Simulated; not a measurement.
Reactions of `CSCN`.

Gas-phase electronic energies from the program, PBE0-D4/def2-TZVP geometries. CCSD(T)/CBS adds triple-zeta CCSD(T) − MP2 to the extrapolated MP2 energy (def2 sets, frozen cores). This one scheme is used for every species, atoms too. DFT in def2-TZVPP. B3LYP here is the variant with VWN-RPA as its local correlation; programs differ in this. Open shells (•) are unrestricted, without spin–orbit coupling. Spin–orbit coupling would lower the free atoms: a little for C, S. Elements past krypton have def2 core potentials. Bonds to Mo, Se are less sure, by a few kJ/mol each and by 10 to 20 or more in all where they break to atoms, as the def2 sets lack core-valence functions. Scalar relativity is left out up to krypton. Each species was taken in one conformer, which may not be the lowest.

| reaction | B3LYP-D4 (kcal/mol) | HF/CBS(def2) (kcal/mol) | B2PLYP (kcal/mol) | PBE0-D4 (kcal/mol) | CCSD(T)/CBS(def2) (kcal/mol) |
| --- | --- | --- | --- | --- | --- |
| `CSCN` + `O[SiH]` → `CO[SiH]` + `NCS` | 12.6 | 10.2 | 13.0 | 14.0 | 14.2 |
| `CSCN` → `[CH2]` (triplet) + `NCS` | 105.1 | 69.9 | 104.2 | 106.3 | 106.2 |
| `CSCN` + H₂Se → `CSC[SeH]` + NH₃ | -5.1 | -2.6 | -5.2 | -5.0 | -6.5 |
| `CSCN` + `[SiH3]S` → `CSCS[SiH3]` + NH₃ | -5.1 | 0.4 | -3.5 | -5.3 | -6.1 |
| `CSCN` + `[NH2][AlH2]` → `NC[NH][AlH2]` + CH₃SH | 6.8 | 4.4 | 6.6 | 7.1 | 7.1 |
| `CSCN` → 2 C• + 7 H• + N• + S• | 939.1 | 665.9 | 926.4 | 941.6 | 936.5 |
| `CSCN` + `[NH]=[Mo](=[NH])([NH2])[OH]` → `C[O][Mo](=[NH])(=[NH])[NH2]` + `NCS` | 12.8 | 11.1 | 13.1 | 14.3 | 14.0 |
| `CSCN` → `CNCS` | 8.7 | 6.5 | 8.5 | 9.1 | 8.7 |
| `CSCN` + H–F → `NCF` + CH₃SH | 1.2 | -3.9 | 0.8 | 2.9 | 4.5 |

Largest T1 diagnostic: 0.022, for `[NH]=[Mo](=[NH])([NH2])[OH]`.

Wall times of runs on species here (2 to 13 atoms): PBE0-D4/def2-TZVPP single point (18 runs), 0.15 to 6 s each on 2 to 4 threads, plus one NVIDIA H100 GPU for one of the runs; PBE0-D4/def2-TZVP vibrational analysis (16 runs), 1.2 s to 3.2 min each on 2 to 4 threads. They ran on various AMD EPYC, Arm Neoverse and Intel Xeon processors (where recorded). Some hosts and some GPUs were shared, so the times are rough. The program was a development build.
